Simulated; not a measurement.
Computed with an electronic-structure code on PBE0-D4/def2-TZVP structures; ΔE is electronic, products minus reactants. CCSD(T)/CBS is the MP2 limit (def2-TZVPP, def2-QZVPP) plus CCSD(T) − MP2 in def2-TZVPP, frozen cores. DFT in def2-TZVPP. B3LYP here is the variant with VWN-RPA as its local correlation; programs differ in this. For Ge, Se outer-core shells are correlated without core-valence functions, which leaves a few kJ/mol of doubt a bond. Scalar relativity is left out up to krypton. Each species was taken in one conformer, which may not be the lowest.

Reaction (ligand exchange at a Ge–Se bond): `O=C[Se][GeH3]` + `NB(O)F` → `NB(F)[O][GeH3]` + `O=C[SeH]`

```tsv
level	ΔE (eV)
PBE-D4	0.39
PBE0-D4	0.39
PBE	0.37
r2SCAN	0.33
B3LYP	0.27
SCS-MP2/def2-TZVPP	0.25
HF/def2-QZVPP	0.15
CCSD/CBS(def2)	0.32
```

Task: What does CCSD(T)/CBS give? (Estimate.)

Result: Computed: +0.34 eV. The listed levels differ from it by 0.05, 0.05, 0.03, -0.01, -0.07, -0.09, -0.19, -0.02 eV.

Largest T1 diagnostic among the species: 0.015.

The D4 term adds +0.03 eV with B3LYP and +0.02 eV with PBE0; it sums over pairs of atoms, weighted by their polarisabilities, and B3LYP, whose exchange is more repulsive, gets the larger term. In def2-TZVPP, CCSD(T) changes the Hartree–Fock value by +0.11 eV (the triples alone add +0.02 eV) and MP2 changes it by +0.16 eV.

CCSD(T)/CBS has its own doubt, a few kJ/mol and more with outer-core shells, so smaller differences from it don't rank the levels.

Wall times of runs on species here (5 to 10 atoms): PBE-D4/def2-TZVPP single point (4 runs), 1.4 to 2.8 s each; MP2/def2-QZVPP single point (4 runs), 8.5 to 23 s each; PBE0-D4/def2-TZVP relaxation (4 runs), 12 to 31 s each; CCSD(T)/def2-TZVPP single point (4 runs), 26 s to 2.7 min each. They ran on 2 to 4 threads of various Arm Neoverse and Intel Xeon processors (where recorded). Some hosts were shared, so the times are rough. The program was a development build.
